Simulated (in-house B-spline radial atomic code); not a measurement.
Response and correlation along the 14-electron series, closed shell [Ne] 3s2 (3p1/2)2; the second-order energy is extrapolated in partial waves. Computed with an all-electron radial atomic-structure program (B-spline basis): relativistic RPA and second-order many-body perturbation theory on Dirac-Hartree-Fock.

Closed in jj coupling only.

For ions that NIST doesn't list, the configuration is carried over from the isoelectronic series.

```json
{"ion": "Rf90+", "Z": "104", "dipole polarisability (bohr³)": "0.00025184", "quadrupole polarisability (bohr⁵)": "3.1337e-06", "ratio of RPA to uncoupled dipole": "1.0042", "second order correlation energy (Eh)": "-0.81348", "C6 of two such ions (Eh bohr⁶)": "4.8052e-06"}
{"ion": "Db91+", "Z": "105", "dipole polarisability (bohr³)": "0.00023445", "quadrupole polarisability (bohr⁵)": "2.8391e-06", "ratio of RPA to uncoupled dipole": "1.0039", "second order correlation energy (Eh)": "-0.8173", "C6 of two such ions (Eh bohr⁶)": "4.3592e-06"}
{"ion": "Sg92+", "Z": "106", "dipole polarisability (bohr³)": "0.00021824", "quadrupole polarisability (bohr⁵)": "2.5723e-06", "ratio of RPA to uncoupled dipole": "1.0036", "second order correlation energy (Eh)": "-0.82139", "C6 of two such ions (Eh bohr⁶)": "3.9543e-06"}
{"ion": "Bh93+", "Z": "107", "dipole polarisability (bohr³)": "0.00020314", "quadrupole polarisability (bohr⁵)": "2.3306e-06", "ratio of RPA to uncoupled dipole": "1.0034", "second order correlation energy (Eh)": "-0.82577", "C6 of two such ions (Eh bohr⁶)": "3.5864e-06"}
{"ion": "Hs94+", "Z": "108", "dipole polarisability (bohr³)": "0.00018905", "quadrupole polarisability (bohr⁵)": "2.1114e-06", "ratio of RPA to uncoupled dipole": "1.0031", "second order correlation energy (Eh)": "-0.83048", "C6 of two such ions (Eh bohr⁶)": "3.2519e-06"}
{"ion": "Mt95+", "Z": "109", "dipole polarisability (bohr³)": "0.00017596", "quadrupole polarisability (bohr⁵)": "1.9131e-06", "ratio of RPA to uncoupled dipole": "1.0029", "second order correlation energy (Eh)": "-0.83543", "C6 of two such ions (Eh bohr⁶)": "2.9487e-06"}
{"ion": "Ds96+", "Z": "110", "dipole polarisability (bohr³)": "?", "quadrupole polarisability (bohr⁵)": "?", "ratio of RPA to uncoupled dipole": "?", "second order correlation energy (Eh)": "?", "C6 of two such ions (Eh bohr⁶)": "?"}
{"ion": "Rg97+", "Z": "111", "dipole polarisability (bohr³)": "?", "quadrupole polarisability (bohr⁵)": "?", "ratio of RPA to uncoupled dipole": "?", "second order correlation energy (Eh)": "?", "C6 of two such ions (Eh bohr⁶)": "?"}
{"ion": "Cn98+", "Z": "112", "dipole polarisability (bohr³)": "?", "quadrupole polarisability (bohr⁵)": "?", "ratio of RPA to uncoupled dipole": "?", "second order correlation energy (Eh)": "?", "C6 of two such ions (Eh bohr⁶)": "?"}
{"ion": "Fl100+", "Z": "114", "dipole polarisability (bohr³)": "0.00012247", "quadrupole polarisability (bohr⁵)": "1.165e-06", "ratio of RPA to uncoupled dipole": "1.002", "second order correlation energy (Eh)": "-0.86616", "C6 of two such ions (Eh bohr⁶)": "1.7985e-06"}
{"ion": "Mc101+", "Z": "115", "dipole polarisability (bohr³)": "0.00011381", "quadrupole polarisability (bohr⁵)": "1.0541e-06", "ratio of RPA to uncoupled dipole": "1.0018", "second order correlation energy (Eh)": "-0.87384", "C6 of two such ions (Eh bohr⁶)": "1.6271e-06"}
{"ion": "Lv102+", "Z": "116", "dipole polarisability (bohr³)": "0.00010575", "quadrupole polarisability (bohr⁵)": "9.5356e-07", "ratio of RPA to uncoupled dipole": "1.0017", "second order correlation energy (Eh)": "-0.88189", "C6 of two such ions (Eh bohr⁶)": "1.4715e-06"}
{"ion": "Ts103+", "Z": "117", "dipole polarisability (bohr³)": "9.8215e-05", "quadrupole polarisability (bohr⁵)": "8.6217e-07", "ratio of RPA to uncoupled dipole": "1.0015", "second order correlation energy (Eh)": "-0.89061", "C6 of two such ions (Eh bohr⁶)": "1.33e-06"}
{"ion": "Og104+", "Z": "118", "dipole polarisability (bohr³)": "9.1184e-05", "quadrupole polarisability (bohr⁵)": "7.7918e-07", "ratio of RPA to uncoupled dipole": "1.0014", "second order correlation energy (Eh)": "-0.90021", "C6 of two such ions (Eh bohr⁶)": "1.2014e-06"}
```

**Question.** Fill in the row of Ds96+.

**Answer.** dipole polarisability (bohr³): 0.00016373; quadrupole polarisability (bohr⁵): 1.7332e-06; ratio of RPA to uncoupled dipole: 1.0027; second order correlation energy (Eh): -0.84072; C6 of two such ions (Eh bohr⁶): 2.673e-06.

**Question.** Fill in the row of Rg97+.

**Answer.** dipole polarisability (bohr³): 0.00015231; quadrupole polarisability (bohr⁵): 1.5698e-06; ratio of RPA to uncoupled dipole: 1.0025; second order correlation energy (Eh): -0.84647; C6 of two such ions (Eh bohr⁶): 2.422e-06.

**Question.** Fill in the row of Cn98+.

**Answer.** dipole polarisability (bohr³): 0.00014166; quadrupole polarisability (bohr⁵): 1.4216e-06; ratio of RPA to uncoupled dipole: 1.0023; second order correlation energy (Eh): -0.85261; C6 of two such ions (Eh bohr⁶): 2.1941e-06.

**Question.** How fast does the dipole polarisability fall along the series?

**Answer.** From 0.0002518 to 9.118e-05 bohr³; a fit of its logarithm against log Z from Z = 104 to 118 has slope -8.04.

Run times: 14 timed runs behind this took 0.9 to 3.3 s of wall time each (median 1.2 s), on one thread (processor not recorded).
